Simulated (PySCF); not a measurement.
C3H8AlN (SMILES CC#N.[CH3][AlH2]), singlet, at a GFN2-xTB geometry (such geometries of metal compounds can be far from the true shape), atoms displaced at random by about 0.08 Å a coordinate. Base run: PBE0/STO-3G, gradient (PySCF).

The PySCF input:
```python
from pyscf import gto, scf, dft

mol = gto.M(
    atom='''
Al   -1.315058    0.367067    0.054423
H    -1.721782   -0.888748    1.095352
H    -1.712046    0.366916   -1.398313
C    -1.358326    2.037459    0.994726
H    -1.795057    2.193230    1.857251
H    -1.730687    2.847618    0.497298
H    -0.160478    2.640029    1.224524
C     2.134162   -1.983286   -0.899261
C     1.264986   -0.902515   -0.335392
N     0.483256   -0.194966    0.017847
H     3.192145   -1.901182   -0.612692
H     2.131175   -1.938638   -2.105488
H     1.820019   -3.013593   -0.411749
''',
    basis='sto-3g',
    charge=0,
    spin=0,
    verbose=4,
)

mf = dft.RKS(mol)
mf.xc = 'pbe0'
mf.kernel()
g = mf.nuc_grad_method()
grad = g.kernel()
```

The coordinate followed is x of atom 11.

Variants of this job, named by their change:

| change | dE/dx (Eh/bohr) | net force (Eh/bohr) |
|---|---|---|
| base | -0.002759 | 0.000044 |
| conv_tol = 1e-4 | -0.002757 | 0.000044 |
| finite difference step (bohr) = 0.01; conv_tol = 1e-11 | -0.002777 | - |
| finite difference step (bohr) = 0.05; conv_tol = 1e-11 | -0.003181 | - |
| grids.level = 5; grid_response = off | -0.002759 | 0.000004 |
| finite difference step (bohr) = 1e-5; conv_tol = 1e-11 | -0.002760 | - |
| grids.level = 5; grid_response = on | -0.002759 | 0.000000 |
| grids.level = 0; grid_response = on | -0.003342 | 0.000000 |
| grids.level = 1; grid_response = on | -0.002763 | 0.000000 |
| conv_tol = 1e-6 | -0.002750 | 0.000044 |
| finite difference step (bohr) = 0.2; conv_tol = 1e-11 | (withheld) | - |
| grids.level = 0; grid_response = off | -0.003166 | 0.004660 |

Q: What belongs in the gaps?

A: 
- finite difference step (bohr) = 0.2; conv_tol = 1e-11, dE/dx (Eh/bohr): -0.009567

The net force is zero for an exact gradient.
